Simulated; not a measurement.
## A relaxation, step by step

CH5BClN, closed shell, PBE0-D4/def2-TZVP. Settings:

```yaml
hamiltonian: {xc: pbe0, dispersion: d4}
relax: {f_tol: 0.005, max_steps: 200}
```

Start, a step off a saddle point along its unstable mode:

```xyz
9
angstrom
B -0.2013 0.0818 -0.0377
Cl 0.4978 -1.1761 -2.0224
N -1.3167 0.2945 -0.7585
H -1.0550 -0.1841 -1.5160
C 0.8487 0.0757 1.0640
H -2.1940 0.7757 -0.6421
H 1.7593 0.4976 0.6311
H 1.0506 -0.9726 1.2956
H 0.6105 0.6077 1.9864
```

| step | energy less the last (meV) | largest force component (eV/Å) |
| --- | --- | --- |
| 1 | 2533.8 | 4.958 |
| 2 | 1673.0 | 1.558 |
| 3 | 900.7 | 1.414 |
| 4 | 556.7 | 2.061 |
| 5 | 159.7 | 1.841 |
| 6 | 42.5 | 0.726 |
| 7 | 37.3 | 0.634 |
| 8 | 4.8 | 0.474 |
| 9 | 0.1 | 0.029 |
| 10 | 0.0 | 0.016 |
| 11 | 0.0 | 0.002 |

Step 3, positions (Å) and forces (eV/Å):

```tsv
atom	x	y	z	Fx	Fy	Fz
B1	-0.129	-0.030	-0.203	1.033	-1.125	-1.341
Cl2	0.640	-1.089	-1.684	0.311	0.332	1.043
N3	-1.340	0.310	-0.748	0.069	-0.470	-0.947
H4	-1.251	-0.163	-1.679	-1.414	1.110	0.907
C5	0.848	0.043	0.992	-0.322	0.395	0.531
H6	-2.162	0.832	-0.486	0.308	-0.099	0.112
H7	1.780	0.483	0.627	0.041	-0.057	0.026
H8	1.074	-0.984	1.291	0.076	0.015	0.000
H9	0.540	0.599	1.891	-0.101	-0.100	-0.330
```

Step 5, positions (Å) and forces (eV/Å):

| atom | x | y | z | Fx | Fy | Fz |
| --- | --- | --- | --- | --- | --- | --- |
| B1 | -0.003 | -0.176 | -0.385 | -0.014 | 0.081 | 0.152 |
| Cl2 | 0.838 | -1.168 | -1.649 | -0.251 | 0.193 | 0.154 |
| N3 | -1.276 | 0.285 | -0.733 | -0.209 | -0.745 | -1.841 |
| H4 | -1.557 | -0.022 | -1.700 | 0.051 | 0.740 | 1.664 |
| C5 | 0.812 | 0.035 | 0.936 | -0.209 | 0.217 | 0.277 |
| H6 | -1.965 | 0.849 | -0.240 | 0.643 | -0.353 | -0.083 |
| H7 | 1.770 | 0.510 | 0.692 | -0.120 | -0.011 | 0.062 |
| H8 | 1.070 | -0.946 | 1.357 | -0.059 | 0.135 | -0.002 |
| H9 | 0.310 | 0.634 | 1.720 | 0.168 | -0.257 | -0.384 |

Step 10, positions (Å) and forces (eV/Å):

| atom | x | y | z | Fx | Fy | Fz |
| --- | --- | --- | --- | --- | --- | --- |
| B1 | 0.050 | -0.229 | -0.449 | 0.010 | -0.004 | 0.003 |
| Cl2 | 0.874 | -1.201 | -1.700 | -0.001 | -0.001 | -0.001 |
| N3 | -1.219 | 0.245 | -0.754 | -0.016 | 0.006 | -0.003 |
| H4 | -1.676 | 0.065 | -1.632 | 0.003 | -0.002 | 0.000 |
| C5 | 0.779 | 0.038 | 0.908 | 0.000 | 0.001 | -0.001 |
| H6 | -1.756 | 0.800 | -0.110 | 0.004 | -0.001 | 0.001 |
| H7 | 1.732 | 0.546 | 0.733 | -0.001 | 0.000 | 0.002 |
| H8 | 1.024 | -0.907 | 1.401 | -0.001 | 0.001 | 0.000 |
| H9 | 0.191 | 0.644 | 1.601 | 0.002 | -0.002 | 0.000 |

Last step (11):

B1  (0.050, -0.229, -0.449)
Cl2  (0.874, -1.202, -1.700)
N3  (-1.219, 0.246, -0.754)
H4  (-1.675, 0.065, -1.632)
C5  (0.779, 0.038, 0.908)
H6  (-1.755, 0.800, -0.110)
H7  (1.732, 0.547, 0.734)
H8  (1.025, -0.907, 1.401)
H9  (0.190, 0.643, 1.601)
(Å)

The run took about 25 s on 4 CPU threads of an Arm Neoverse V1 (shared host).
